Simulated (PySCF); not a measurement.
**SiGeH5Cl**

SiGeH5Cl is a small molecule, neutral, singlet. The structure, one conformer, was relaxed in the gas phase by PBE0-D3(BJ)/def2-SVP. No frequency run checks that it is a minimum.

SMILES: [SiH3][GeH2][Cl]

```tsv
atom	x (Å)	y (Å)	z (Å)
Ge1	1.258	0.299	0.306
Si2	-1.024	-0.008	-0.300
Cl3	2.296	-1.525	-0.269
H4	1.474	0.466	1.820
H5	1.944	1.450	-0.450
H6	-1.582	-1.165	0.460
H7	-1.795	1.229	0.036
H8	-1.111	-0.269	-1.766
```

Shieldings: GIAO PBE0/pcSseg-2. Shifts are against computed references at the same level: H TMS (σ 31.24 ppm), Si TMS (σ 341.3 ppm). Core levels by delta-SCF with SCAN, pcX-2 on the ionised atom and pcseg-1 elsewhere, spin-free X2C (2p3/2 is the spin-free 2p value less a third of a first-order spin-orbit splitting); from the vacuum level, for chosen atoms.

Question: Give the NMR and core-level values of the distinct atoms.

Answer: 
| atoms | bonded to | σ (ppm) | δ (ppm) | core level (eV) |
| --- | --- | --- | --- | --- |
| Ge1 | 1 Cl + 1 Si + 2 H | 1420.9 | - | - |
| Si2 | 1 Ge + 3 H | 438.5 | -97.2 | 2p3/2 107.03 |
| Cl3 | 1 Ge | 1042.2 | - | 2p3/2 205.40 |
| H4 H5 | 1 Ge | 25.86 | 5.38 | - |
| H6 H7 H8 | 1 Si | 27.44 | 3.81 | - |

Values are those of this one static structure, with the three H of a rotating XH3 group averaged; atoms that internal rotation interchanges would show their mean in an NMR spectrum.

Question: By CAM-B3LYP/def2-SVPD (TDDFT singlets, Tamm-Dancoff triplets, ionisation by delta-SCF), where does absorption start, and what does vertical ionisation take?

Answer: The lowest singlet lies at 6.15 eV (f 0.028), the strongest of the first 6 at 7.20 eV (f 0.130), the lowest triplet at 5.59 eV; vertical ionisation takes 10.35 eV.

Shieldings and excitations lack spin-orbit coupling, which matters at and next to atoms heavier than Zn.

Timing: 3 timed runs behind this (inputs of 8 atoms) took 8.8 to 29 s of wall time each, on one thread of Arm Neoverse V1. Among them: PBE0/pcSseg-2 NMR shielding, 20 s; TDDFT CAM-B3LYP/def2-SVPD, 29 s. This isn't a like-for-like benchmark. The hosts were shared with other jobs.
